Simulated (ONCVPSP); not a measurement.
**Th: ONCV pseudisation with LDA (Perdew-Zunger), scalar-relativistic reference atom.**

thorium, optimised norm-conserving Vanderbilt (ONCV), made with ONCVPSP 4.0.1 (LDA (Perdew-Zunger), scalar-relativistic). Core [Rn], reference 6d2 7s1 7p1. Waves: 7s: rc 2.70 bohr, ncon 4, nbas 8, qcut 3.1 1/bohr, 3 projectors, debl 2.7 Ha; 7p: rc 3.90 bohr, ncon 4, nbas 8, qcut 2.3 1/bohr, 3 projectors, debl 3.6 Ha; 6d: rc 3.85 bohr, ncon 4, nbas 8, qcut 3.2 1/bohr, 2 projectors, debl 1 Ha; f scattering state at 0.35 Ha: rc 3.40 bohr, ncon 4, nbas 9, qcut 3.1 1/bohr, 2 projectors, debl 1.2 Ha. Local part: polynomial inside 2.20 bohr (lpopt 1, dvloc0 1 Ha). Core correction: Teter function, fcfact 4, rcfact 1.55.

Question: Does the generator finish with these settings?

Answer: No. ONCVPSP 4.0.1 stopped with "optimize: ERROR ps0norm > uunorm, code will stop": the continuity conditions at rc already need more norm inside rc than the all-electron wave has, so norm conservation cannot be met. It happened in the s channel.

Timing: the ONCVPSP run behind this lasted 0.42 s of wall time on one thread (processor not recorded). Command: `oncvpsp.x < Th.dat > Th.out`.
